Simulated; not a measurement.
A set of 12 reactions (group exchange), with CCSD(T)/CBS values in kJ/mol:

```tsv
reaction	ΔE
`CO[Si]1(Cl)CO1` + `[F][GeH2][CH2]Cl` → `C[CH](Cl)[GeH2][F]` + `O[Si]1(Cl)CO1`	-72.6
`CS[Si]SC` + `O[SiH]([SiH3])Cl` → `C[SiH2][SiH](O)Cl` + `CS[Si]S`	-77.2
`C=C=NB(C)C` + `FCS` → `CB(C)F` + `C=C=NCS`	-61.4
`N[SiH]1C=N1` + CH₄ → `C[SiH]1C=N1` + NH₃	60.8
`[GeH3][GeH2][SiH2][GeH2][GeH3]` + `B1CBO1` → `[GeH3][CH]1BOB1` + `[GeH3][SiH2][GeH2][GeH3]`	30.7
`C#C[SiH](C)OC` + BH₃ → `B[SiH](C)C#C` + CH₃OH	123.5
`C[CH](N)[GaH2]` + `C=CCO` → `C=C[CH2][GaH2]` + `CC(N)O`	-70.9
`[GeH3][C]#[C][GeH3]` + `[GeH3][SiH2][SiH2][SiH2][GeH3]` → `[GeH3][SiH2][SiH2][SiH2][GeH2][GeH3]` + `C#[C][GeH3]`	-23.3
`C=C[Si](N)(N)Cl` + `CC` → `CC[Si](N)(N)Cl` + `C=C`	8.7
`C[SiH2]C(=O)O` + `CCS[SiH2]Cl` → `C[SiH2]S[SiH2]Cl` + `CCC(=O)O`	-111.6
`NC(F)([SiH3])[SiH3]` + SiH₄ → `FC([SiH3])([SiH3])[SiH3]` + NH₃	-38.8
`FBB(F)F` + `C[CH2][AlH2]` → `C[CH]([AlH2])BF` + `FBF`	-76.5
```

Program: an electronic-structure code. Geometries: PBE0-D4/def2-TZVP. ΔE: electronic, gas phase. CBS: MP2 limit from def2 TZ/QZ plus the TZ coupled-cluster correction, frozen cores. This one scheme is used for every species. Functionals use def2-TZVPP. For Ga, Ge outer-core shells are correlated without core-valence functions, which leaves a few kJ/mol of doubt a bond. Scalar relativity is left out up to krypton. One conformer a species, not always the lowest. Close contacts that the SMILES don't draw, and that count in the energies: Ga···N 2.54 Å in `C[CH](N)[GaH2]`.

(1) Give the mean, mean absolute and largest difference (level minus CCSD(T)/CBS, kJ/mol) for: r2SCAN-D4, PBE0-D4, ωB97X-V, B2PLYP, PBE, r2SCAN, PBE0, HF/def2-TZVPP, MP2/def2-TZVPP, CCSD/def2-TZVPP, HF/def2-QZVPP, MP2/def2-QZVPP, SCS-MP2/def2-QZVPP, CCSD/CBS(def2). (Estimate.)

The largest T1 diagnostic in the set is 0.015, for `C[SiH2]C(=O)O` (customary mark 0.02).

CCSD(T)/CBS is a level of theory with its own doubt, and the functionals carry their triple-zeta basis error, so these figures describe this set and don't rank the functionals.

Results:

(1) Computed: 
| level | mean | mean absolute | largest |
| --- | --- | --- | --- |
| r2SCAN-D4 | 0.9 | 3.5 | 11.5 |
| PBE0-D4 | 0.0 | 4.7 | -14.1 |
| ωB97X-V | 2.4 | 3.0 | 10.4 |
| B2PLYP | 4.1 | 4.5 | 11.1 |
| PBE | 2.6 | 7.9 | -23.9 |
| r2SCAN | 1.1 | 3.8 | 11.4 |
| PBE0 | 0.7 | 5.5 | -16.7 |
| HF/def2-TZVPP | 7.0 | 11.5 | 21.3 |
| MP2/def2-TZVPP | -1.2 | 4.5 | 9.7 |
| CCSD/def2-TZVPP | 1.0 | 2.9 | 5.7 |
| HF/def2-QZVPP | 7.2 | 11.8 | 22.2 |
| MP2/def2-QZVPP | -1.4 | 4.1 | 9.6 |
| SCS-MP2/def2-QZVPP | 1.6 | 3.4 | 10.3 |
| CCSD/CBS(def2) | 0.5 | 1.6 | -2.9 |

Wall-clock times of runs on species here (4 to 20 atoms): PBE0-D4/def2-TZVPP single point (47 runs), 0.25 to 7 s each on 2 to 6 threads, plus one NVIDIA H100 GPU for 8 of the runs; wB97X-V/def2-TZVPP single point (47 runs), 0.75 to 14 s each on 2 to 6 threads, plus one NVIDIA H100 GPU for 8 of the runs; PBE0-D4/def2-TZVP relaxation (47 runs), 0.85 to 81 s each on 2 to 6 threads, plus one NVIDIA H100 GPU for 10 of the runs; PBE0-D4/def2-TZVP vibrational analysis (29 runs), 1.7 s to 5.2 min each on 2 to 4 threads, plus one NVIDIA H100 GPU for 3 of the runs. They ran on various AMD EPYC, Arm Neoverse and Intel Xeon processors (where recorded). Some hosts and some GPUs were shared, and the program was a development build.
